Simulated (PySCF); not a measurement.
Mo(CO)6, C₆MoO₆ (singlet state).
Bonds: Mo1–C2, Mo1–C4, Mo1–C6, Mo1–C8, Mo1–C10, Mo1–C12, C2–O3, C4–O5, C6–O7, C8–O9, C10–O11, C12–O13.

Computed by this run: PBE0-D3(BJ)/def2-SVP geometry optimisation, gas phase, def2 core potentials past Kr (PySCF 2.14.0); density fitting, grid level 1; the optimiser is geomeTRIC in internal coordinates, started from a GFN2-xTB structure.

Step 0: E = -20328.7012 eV
```
atom  x, y, z in Å  |  force x, y, z in eV/Å
Mo1     0.0021    0.0006    0.0017    0.016  -0.008   0.013
C2     -0.0144    0.0012    1.9815   -0.014   0.007   0.747
O3     -0.0329    0.0056    3.1160   -0.002  -0.002   0.989
C4      0.0077    0.0102   -1.9778   -0.005   0.011  -0.749
O5      0.0069    0.0228   -3.1124    0.006   0.000  -0.990
C6      1.9820    0.0026    0.0028    0.746  -0.002  -0.011
O7      3.1166   -0.0032   -0.0071    0.989   0.004   0.008
C8     -1.9774   -0.0138   -0.0116   -0.746  -0.011  -0.016
O9     -3.1118   -0.0278   -0.0244   -0.993  -0.004  -0.002
C10    -0.0060    1.9803    0.0075   -0.006   0.749   0.008
O11    -0.0114    3.1148    0.0133   -0.002   0.989   0.001
C12     0.0143   -1.9794    0.0027    0.006  -0.742   0.005
O13     0.0245   -3.1139    0.0079    0.004  -0.991  -0.003
```

Step 1: E = -20329.0397 eV
```
atom  x, y, z in Å  |  force x, y, z in eV/Å
Mo1     0.0012    0.0000    0.0009    0.008   0.006   0.009
C2     -0.0109    0.0021    2.0815   -0.020  -0.005  -0.434
O3     -0.0241    0.0063    3.2229    0.013  -0.002  -0.078
C4      0.0050    0.0088   -2.0795    0.004   0.004   0.431
O5      0.0041    0.0188   -3.2209    0.002  -0.007   0.081
C6      2.0819    0.0054    0.0071   -0.434  -0.013  -0.025
O7      3.2233    0.0032    0.0031   -0.079   0.008   0.013
C8     -2.0790   -0.0157   -0.0154    0.431   0.002   0.007
O9     -3.2204   -0.0287   -0.0279    0.080   0.005   0.004
C10    -0.0054    2.0804    0.0087   -0.009  -0.433  -0.007
O11    -0.0094    3.2219    0.0147    0.004  -0.079  -0.001
C12     0.0125   -2.0805    0.0008    0.004   0.433   0.004
O13     0.0211   -3.2219    0.0041   -0.004   0.079  -0.004
```

**Question.** Estimate the geometry and energy of step 2. (The exact step hangs on the optimiser's Hessian estimate; all steps are aligned on step 1, rigid shifts and turns removed.)

**Answer.** E = -20329.0812 eV, largest force 0.109 eV/Å
```
atom  x, y, z in Å  |  force x, y, z in eV/Å
Mo1     0.0018    0.0004    0.0014   -0.011  -0.005  -0.009
C2     -0.0141   -0.0010    2.0590    0.004   0.008  -0.108
O3     -0.0277    0.0010    3.2000    0.004  -0.004   0.014
C4      0.0082    0.0097   -2.0560   -0.002  -0.001   0.108
O5      0.0091    0.0191   -3.1971    0.002  -0.004  -0.014
C6      2.0594    0.0042    0.0037   -0.108   0.002   0.002
O7      3.2005    0.0022   -0.0005    0.014   0.003   0.005
C8     -2.0555   -0.0131   -0.0119    0.108  -0.003  -0.002
O9     -3.1965   -0.0243   -0.0224   -0.015   0.004   0.003
C10    -0.0078    2.0579    0.0060    0.005  -0.107   0.008
O11    -0.0131    3.1990    0.0103   -0.001   0.014  -0.003
C12     0.0137   -2.0571    0.0022    0.002   0.109  -0.001
O13     0.0222   -3.1981    0.0053   -0.003  -0.016  -0.003
```

The energy changes by -0.0415 eV. The first-order estimate −F·Δx gives -0.0709 eV and the mean of the old and new forces, exact on a quadratic surface, -0.0418 eV. The step makes an angle of 36° with the force vector and moves no atom by more than 0.025 Å.

The cost below is that of the whole optimisation. On one thread, Arm Neoverse V1 (aarch64), shared host with 32 logical CPUs at a one-minute load of 13, this took 3.0 min of wall time and 0.96 GiB of memory at its peak.
